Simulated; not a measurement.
**Worked example: C4H8 + In(SH)3 → C3H6S + In(CH3)(SH)2**

Species: C4H8 (1-butene) `C=CCC`, singlet; In(SH)3, singlet; C3H6S (allyl mercaptan) `C=CCS`, singlet; In(CH3)(SH)2, singlet. The partners trade CH3 for SH: C–CH3 and In–SH bonds give way to C–SH and In–CH3.

Shapes, held fixed at every level: PBE0-D4/def2-TZVP. Flexible molecules stand in one conformer, not always the lowest. Programs: an electronic-structure code. Electronic energies: no zero-point or thermal term.

At CCSD(T)/def2-TZVPP; 1 Eh = 2625.50 kJ/mol:

```
     species   energy (Eh)
        C4H8   -156.924127
     In(SH)3  -1384.598454
       C3H6S   -515.414041
In(CH3)(SH)2  -1026.066991
```

Work out ΔE of the reaction at this level.


1. Products less reactants: (-515.414041) + (-1026.066991) − [(-156.924127) + (-1384.598454)] = 0.041549 Eh = +109.1 kJ/mol.

Other levels give +107.1 (SPW92/def2-TZVPP) to +126.2 kJ/mol (MP2/def2-SVP). No measured value is set beside it here. For atoms past krypton def2 sets carry core potentials with scalar relativity. Correlated rows may include outer-core shells of In, which these sets cover unevenly.

Timing: 27 timed runs behind this (inputs of 7 to 12 atoms) took 0.85 s to 1.8 min of wall time each (median 4.9 s), on 2 to 4 threads of Intel Xeon Platinum 8375C or Intel Xeon Platinum 8488C (where recorded). Some hosts were shared, and the program was a development build.
